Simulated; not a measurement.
`CS[SiH2][SeH]` + `N=[C](O)[GeH3]` → `N=C(O)[SiH2][SeH]` + `C[S][GeH3]`  (redistribution)

Isolated molecules relaxed with PBE0-D4/def2-TZVP; ΔE leaves out vibrations. CBS: MP2 limit from def2 TZ/QZ plus the TZ coupled-cluster correction, frozen cores. Functionals use def2-TZVPP. B3LYP here is the variant with VWN-RPA as its local correlation; programs differ in this. For Ge, Se outer-core shells are correlated without core-valence functions, which leaves a few kJ/mol of doubt a bond. Scalar relativity is left out up to krypton. One conformer a species, not always the lowest.

`CS[SiH2][SeH]`:

```xyz
10

C    -0.039    1.646    0.549
S    -0.094    0.189    1.628
Si    0.239   -1.342    0.205
Se   -1.368   -1.357   -1.426
H    -0.327    2.501    1.159
H     0.967    1.807    0.161
H    -0.746    1.538   -0.274
H     1.537   -1.191   -0.502
H     0.204   -2.597    0.992
H    -0.373   -1.197   -2.492
```

`N=[C](O)[GeH3]`:

Z-matrix (Å, degrees):
```
Ge
C 1 1.977
H 1 1.533 2 109.6
H 1 1.533 2 109.7 3 120.9
H 1 1.535 2 106.6 3 -119.5
O 2 1.345 1 111.9 3 -60.9
N 2 1.262 1 128.3 3 119.1
H 6 0.971 2 106.6 1 180.0
H 7 1.014 2 112.2 1 0.0
```

`N=C(O)[SiH2][SeH]`:

```xyz
10

N     0.730    1.561   -0.056
C     0.741    0.301    0.053
O     1.609   -0.460    0.757
Si   -0.636   -0.684   -0.805
Se   -2.267   -1.208    0.691
H     1.480    2.022    0.467
H     2.244    0.107    1.216
H    -1.151    0.146   -1.914
H    -0.118   -1.989   -1.281
H    -2.633    0.203    0.872
```

`C[S][GeH3]`:

```xyz
9

C     0.176   -1.325    0.789
S     1.311   -0.274   -0.157
Ge   -0.109    1.299   -0.789
H    -0.252   -0.787    1.635
H     0.765   -2.161    1.167
H    -0.622   -1.717    0.157
H     0.695    2.306   -1.621
H    -0.723    1.980    0.448
H    -1.241    0.678   -1.629
```

(1) Is it downhill or uphill in electronic energy at CCSD(T)/CBS, and by how much? (An estimate is asked.)

(2) What do these levels give: PBE-D4, B3LYP-D4, ωB97M-V, PBE, r2SCAN, PBE0, B3LYP, SCS-MP2/def2-TZVPP, CCSD/def2-TZVPP, HF/def2-QZVPP, MP2/CBS(def2), CCSD/CBS(def2)? (An estimate is asked.)

Largest T1 diagnostic among the species: 0.014.

Answers

(1) The program gave: Uphill: ΔE = +0.26 eV.

(2) The calculation gave: PBE-D4 0.27, B3LYP-D4 0.23, ωB97M-V 0.25, PBE 0.25, r2SCAN 0.26, PBE0 0.25, B3LYP 0.20, SCS-MP2/def2-TZVPP 0.23, CCSD/def2-TZVPP 0.22, HF/def2-QZVPP 0.15, MP2/CBS(def2) 0.29, CCSD/CBS(def2) 0.25 eV.

In def2-TZVPP, CCSD(T) changes the Hartree–Fock value by +0.09 eV (the triples alone add +0.01 eV) and MP2 changes it by +0.12 eV.

Wall times of runs on species here (9 to 10 atoms): PBE-D4/def2-TZVPP single point (4 runs), 1.7 to 3.3 s each on 2 to 4 threads; B3LYP-D4/def2-TZVPP single point (4 runs), 3 to 7 s each on 2 to 4 threads; B97M-V/def2-TZVPP single point, 4.9 s on 2 threads; MP2/def2-QZVPP single point (4 runs), 14 to 34 s each on 2 to 4 threads; PBE0-D4/def2-TZVP relaxation (4 runs), 13 to 89 s each on 2 to 4 threads; CCSD(T)/def2-TZVPP single point (4 runs), 30 s to 4.8 min each on 2 to 4 threads. The processor was Arm Neoverse V1 (where recorded). Some hosts were shared, and the program was a development build.
